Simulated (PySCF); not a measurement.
C9H9N.
Atom-mapped SMILES: `[H]/[N:9]=[CH:8]\[C:7]1=[CH:10][C:2](=[CH2:1])[CH:3]=[CH:4][CH:5]=[CH:6]1`

Structure used (GFN2-xTB), in Å, numbered top down from 1:
```
atom  x, y, z in Å
C1    -2.0318   -1.6235   -0.8761
C2    -1.2515   -0.6174   -0.4346
C3    -1.8586    0.6780   -0.1751
C4    -1.3383    1.7909    0.3668
C5    -0.0107    2.0272    0.8621
C6     1.0595    1.2144    0.8134
C7     1.1637   -0.1056    0.2357
C8     2.5263   -0.6738    0.2574
N9     3.0250   -1.5939   -0.4409
C10    0.1659   -0.8617   -0.2795
H11   -1.6344   -2.6003   -1.0890
H12   -3.0897   -1.4962   -1.0232
H13   -2.9009    0.7228   -0.4689
H14   -2.0042    2.6401    0.4660
H15    0.1284    2.9960    1.3260
H16    1.9837    1.5881    1.2391
H17    3.2056   -0.2169    0.9741
H18    2.3981   -2.0101   -1.1297
H19    0.4540   -1.8490   -0.6312
```

Probes without a nucleus sit at each ring's centroid and 1 Å off its mean plane on both sides; NICS is minus the shielding there, NICSzz its component along the normal. Level: GIAO PBE0/pcSseg-1 (PySCF, non-relativistic, gas phase) on the GFN2-xTB geometry, one conformer.

Ring bond lengths (Å), with Mayer bond orders in brackets: C2–C3 1.454 (1.09), C3–C4 1.343 (1.78), C4–C5 1.437 (1.17), C5–C6 1.345 (1.76), C6–C7 1.445 (1.12), C7–C10 1.354 (1.63), C10–C2 1.447 (1.13).

Problem. Give the NICS values of each ring in ppm.

Solution. 
```json
{"ring": "C2–C3–C4–C5–C6–C7–C10", "type": "7-membered carbocycle; formal bonds all aromatic", "NICS(0)": "10.7", "NICS(1), two faces": "5.2 / 4.8", "NICS(1)zz, two faces": "20.2 / 19.9", "rms pucker (Å)": "0.04", "centre to ring atoms, mean (Å)": "1.62"}
```

Problem. What can be read from them?

Solution. 
- C2–C3–C4–C5–C6–C7–C10: mean NICS(1)zz 20.0 ppm, deshielded. NICS(0) lies 6 ppm above the mean NICS(1).

Problem. How equal are the bonds by HOMA? HOMA = 1 − mean of α(R − Ropt)² over the ring bonds, with Krygowski's 1993 parameters (CC: Ropt 1.388 Å, α 257.7 Å⁻²).

Solution. 
- C2–C3–C4–C5–C6–C7–C10: HOMA 0.32 = 1 − EN − GEO, with mean bond length 1.403 Å, EN = α(Ropt − mean)² = 0.060 and GEO = α × variance = 0.619.

Time and hardware: the PBE0/pcSseg-1 NMR shielding run behind this (19 atoms in its input) took 46 s (wall time) on one thread (processor not recorded).
